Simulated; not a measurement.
V III, 21 electrons, occupied as [Ar] 3d3. All-electron calculation, scalar-relativistic Kohn-Sham, r2SCAN, spin-unpolarised, spherical densities, finite nucleus; meta-GGA in the generalised Kohn-Sham scheme; Fermi nuclear charge, rms radius 3.6002 fm. Program: a radial shooting solver on a logarithmic mesh with Libxc functionals.

Radial electron density D(r) = 4 pi r^2 rho(r):

```
   r/bohr * D(r) (the largest magnitude, 29.6, reaches the edge; | marks zero)
 0.004557 |  *
 0.005138 |   *
 0.005839 |    *
 0.006584 |     *
 0.007423 |       *
 0.008437 |         *
 0.009513 |           *
  0.01073 |             *
  0.01219 |                *
  0.01374 |                   *
   0.0155 |                      *
  0.01761 |                          *
  0.01986 |                              *
  0.02239 |                                  *
  0.02545 |                                      *
  0.02869 |                                          *
  0.03235 |                                             *
  0.03677 |                                                *
  0.04146 |                                                  *
  0.04674 |                                                  *
  0.05312 |                                                 *
   0.0599 |                                               *
  0.06753 |                                             *
  0.07676 |                                          *
  0.08654 |                                       *
  0.09758 |                                      *
   0.1109 |                                      *
    0.125 |                                        *
    0.141 |                                           *
   0.1602 |                                                *
   0.1807 |                                                    *
   0.2037 |                                                      *
   0.2315 |                                                      *
    0.261 |                                                  *
   0.2943 |                                            *
   0.3345 |                                   *
   0.3771 |                           *
   0.4252 |                     *
   0.4833 |                 *
   0.5449 |                *
   0.6144 |                 *
   0.6983 |                   *
   0.7873 |                     *
   0.8877 |                     *
    1.009 |                  *
    1.138 |               *
    1.283 |           *
    1.458 |       *
    1.644 |    *
    1.853 |  *
    2.106 | *
    2.375 |*
    2.677 |*
    3.043 *
    3.431 *
    3.869 *
    4.397 *
    4.957 *
```

D(r) has 3 maxima, at r = 0.0460, 0.215, 0.826 bohr, and minima at 0.103, 0.532 bohr, inside which lie 2.13, 10.49 electrons.

Cost: the run behind this took 0.05 s of wall time on one thread (processor not recorded).
